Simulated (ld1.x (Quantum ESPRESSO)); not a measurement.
**Building the TM potential for Th (Z = 90) (PBE, scalar-relativistic).**

thorium, norm-conserving Troullier–Martins (Kleinman–Bylander form), made with ld1.x (Quantum ESPRESSO) 7.5 (PBE, scalar-relativistic). Core [Rn], reference 5f0 6d2 7s2 7p0. Waves: 7s (bound): rc 3.00 bohr; 7p (bound, empty): rc 4.20 bohr; 6d (bound): rc 3.40 bohr; 5f (bound, empty): rc 1.65 bohr. Local part: all-electron potential smoothed inside 4.15 bohr (lloc = -1). Core correction: Bessel-smoothed model core inside 0.80 bohr.

* Cutoffs needed: 8 Ry and 18 Ry (the cutoffs (Ry, on a coarse ladder) from which the occupation-weighted sum of valence levels, in a spherical-Bessel basis at the reference potential, stays within 10 and 1 mRy of its value at 400 Ry) The cutoffs count occupied waves only; the empty 5f level needs 80 Ry at the loose tolerance.
* Ghost test: no extra level below or beside the all-electron valence levels (s, p, d, f tested) (spherical-Bessel basis up to 400 Ry, 20 bohr box)
* Largest excitation error: -765 meV (all-electron minus pseudo) for 5f1 6d2 7s0 7p0, out of 7 test configurations

Cost: the run behind this needed 2.3 s on one thread (processor not recorded).
